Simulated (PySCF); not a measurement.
Basis-set dependence of population analyses: `F[C@H]1C=C1C(F)(F)F`

C4H2F4.
Structure used (PBE0-D3(BJ)/def2-SVP), in Å, numbered top down from 1:
```xyz
10
C4H2F4 angstrom
F     -2.0008   -0.8170    0.9578
C     -1.3454   -0.4096   -0.1678
C     -0.9207    0.9968   -0.2757
C      0.0171    0.1169   -0.0491
C      1.4548   -0.1642    0.1859
F      2.1870    0.9401    0.0590
F      1.6491   -0.6543    1.4083
F      1.9062   -1.0596   -0.6926
H     -1.6854   -1.0050   -1.0262
H     -1.2106    2.0352   -0.4200
```

PBE0 throughout (PySCF), one geometry, spherical d and f functions. Isolated species at its PBE0-D3(BJ)/def2-SVP geometry, gas phase. Atoms taken as equivalent share a column and are averaged. The first 7 of 8 kinds of atom are listed.

Mulliken charges (e):

| basis | functions | F1 | C2 | C3 | C4 | C5 | F6/F7/F8 | H9 |
| --- | --- | --- | --- | --- | --- | --- | --- | --- |
| STO-3G | 42 | -0.108 | +0.037 | -0.096 | -0.067 | +0.345 | -0.103 | +0.080 |
| 6-31G | 76 | -0.317 | +0.111 | -0.089 | -0.084 | +0.758 | -0.265 | +0.186 |
| pcSseg-0 | 76 | -0.358 | +0.133 | -0.164 | -0.238 | +1.024 | -0.317 | +0.261 |
| 6-31G* | 116 | -0.328 | +0.153 | -0.203 | -0.082 | +0.959 | -0.294 | +0.170 |
| cc-pVDZ | 122 | -0.221 | +0.232 | -0.075 | -0.063 | +0.511 | -0.156 | +0.043 |
| def2-SVP | 122 | -0.252 | +0.248 | -0.168 | -0.085 | +0.630 | -0.168 | +0.062 |
| aug-cc-pVDZ | 202 | -0.504 | +1.011 | +0.257 | -0.218 | +1.683 | -0.465 | -0.362 |
| 6-311+G(2d,p) | 228 | -0.265 | +0.008 | -0.124 | +0.255 | +0.662 | -0.275 | +0.138 |
| def2-TZVP | 260 | -0.211 | +0.090 | -0.097 | -0.144 | +0.497 | -0.145 | +0.111 |
| cc-pVTZ | 268 | -0.213 | +0.152 | -0.183 | -0.112 | +0.556 | -0.147 | +0.087 |
| IGLO-III | 300 | -0.279 | +0.151 | -0.074 | +0.058 | +0.430 | -0.173 | +0.090 |
| pcSseg-2 | 316 | -0.285 | +0.218 | -0.125 | -0.098 | +0.838 | -0.233 | +0.051 |

IAO charges (e):

```
        basis  functions      F1      C2      C3      C4      C5  F6/F7/F8      H9
       STO-3G         42  -0.135  +0.027  -0.119  -0.097  +0.449    -0.132  +0.114
        6-31G         76  -0.298  +0.138  -0.114  -0.060  +0.739    -0.250  +0.151
     pcSseg-0         76  -0.285  +0.133  -0.112  -0.074  +0.745    -0.249  +0.149
       6-31G*        116  -0.311  +0.175  -0.124  -0.066  +0.813    -0.268  +0.133
      cc-pVDZ        122  -0.311  +0.174  -0.126  -0.065  +0.807    -0.266  +0.134
     def2-SVP        122  -0.313  +0.176  -0.118  -0.062  +0.807    -0.267  +0.131
  aug-cc-pVDZ        202  -0.328  +0.173  -0.122  -0.056  +0.818    -0.272  +0.142
6-311+G(2d,p)        228  -0.328  +0.172  -0.121  -0.056  +0.817    -0.273  +0.143
    def2-TZVP        260  -0.327  +0.176  -0.124  -0.060  +0.828    -0.275  +0.141
      cc-pVTZ        268  -0.324  +0.176  -0.126  -0.060  +0.826    -0.274  +0.140
     IGLO-III        300  -0.329  +0.174  -0.123  -0.058  +0.822    -0.274  +0.142
     pcSseg-2        316  -0.328  +0.176  -0.122  -0.060  +0.827    -0.275  +0.141
```

Hirshfeld charges (e):

| basis | functions | F1 | C2 | C3 | C4 | C5 | F6/F7/F8 | H9 |
| --- | --- | --- | --- | --- | --- | --- | --- | --- |
| STO-3G | 42 | -0.081 | +0.059 | -0.043 | -0.068 | +0.275 | -0.074 | +0.014 |
| 6-31G | 76 | -0.137 | +0.052 | -0.018 | -0.039 | +0.267 | -0.092 | +0.053 |
| pcSseg-0 | 76 | -0.129 | +0.050 | -0.017 | -0.041 | +0.261 | -0.088 | +0.048 |
| 6-31G* | 116 | -0.129 | +0.044 | -0.025 | -0.033 | +0.257 | -0.085 | +0.048 |
| cc-pVDZ | 122 | -0.118 | +0.036 | -0.024 | -0.041 | +0.252 | -0.081 | +0.046 |
| def2-SVP | 122 | -0.123 | +0.040 | -0.022 | -0.038 | +0.259 | -0.085 | +0.047 |
| aug-cc-pVDZ | 202 | -0.129 | +0.033 | -0.023 | -0.041 | +0.262 | -0.086 | +0.055 |
| 6-311+G(2d,p) | 228 | -0.132 | +0.037 | -0.020 | -0.042 | +0.263 | -0.087 | +0.056 |
| def2-TZVP | 260 | -0.128 | +0.036 | -0.022 | -0.039 | +0.259 | -0.086 | +0.054 |
| cc-pVTZ | 268 | -0.126 | +0.035 | -0.023 | -0.039 | +0.258 | -0.085 | +0.052 |
| IGLO-III | 300 | -0.129 | +0.034 | -0.022 | -0.040 | +0.262 | -0.086 | +0.055 |
| pcSseg-2 | 316 | -0.129 | +0.034 | -0.022 | -0.037 | +0.261 | -0.087 | +0.055 |

Which scheme is steadiest as the basis changes?

Largest range over the bases for any column: Hirshfeld 0.06 e, IAO 0.38 e, Mulliken 1.34 e. Hirshfeld charges move least and Mulliken charges most, counted in e. Without the minimal STO-3G basis the ranges are Hirshfeld 0.02, IAO 0.09, Mulliken 1.25 e.

How much do the charges still move between the two largest bases, IGLO-III and pcSseg-2?

At most, over all atoms: Mulliken 0.408 e, IAO 0.005 e, Hirshfeld 0.003 e.

What do the same runs give for the total energy, the frontier levels and the dipole moment?

| basis | energy (Eh) | HOMO (eV) | LUMO (eV) | μ (D) |
| --- | --- | --- | --- | --- |
| STO-3G | -544.7161 | -4.96 | 2.34 | 1.16 |
| 6-31G | -552.1982 | -9.04 | -1.18 | 2.74 |
| pcSseg-0 | -551.0615 | -9.27 | -1.53 | 2.69 |
| 6-31G* | -552.3452 | -8.63 | -0.76 | 2.18 |
| cc-pVDZ | -552.3876 | -8.77 | -0.96 | 2.22 |
| def2-SVP | -551.9424 | -8.94 | -1.11 | 2.32 |
| aug-cc-pVDZ | -552.4322 | -9.09 | -1.29 | 2.43 |
| 6-311+G(2d,p) | -552.5349 | -9.14 | -1.32 | 2.48 |
| def2-TZVP | -552.5942 | -9.05 | -1.22 | 2.39 |
| cc-pVTZ | -552.5648 | -8.98 | -1.14 | 2.32 |
| IGLO-III | -552.5993 | -9.10 | -1.28 | 2.42 |
| pcSseg-2 | -552.5897 | -9.11 | -1.30 | 2.46 |

The dipole is fixed by the density alone, so its range of 1.58 D shows that the density itself changes with the basis, not only its division among atoms.

Run times: 12 timed runs behind this (inputs of 10 atoms) took 5.2 to 49 s of wall time each (median 17 s), on one thread of Arm Neoverse N1 or Arm Neoverse V2. Of these: PBE0/STO-3G NMR shielding, 5.2 s; PBE0/def2-SVP NMR shielding, 9.7 s; PBE0/6-31G NMR shielding, 10 s; PBE0/6-311+G(2d,p) NMR shielding, 25 s; PBE0/cc-pVTZ NMR shielding, 35 s; PBE0/pcSseg-2 NMR shielding, 49 s. The times give a sense of scale, and aren't a controlled comparison. The hosts were shared with other jobs, which can slow a run.
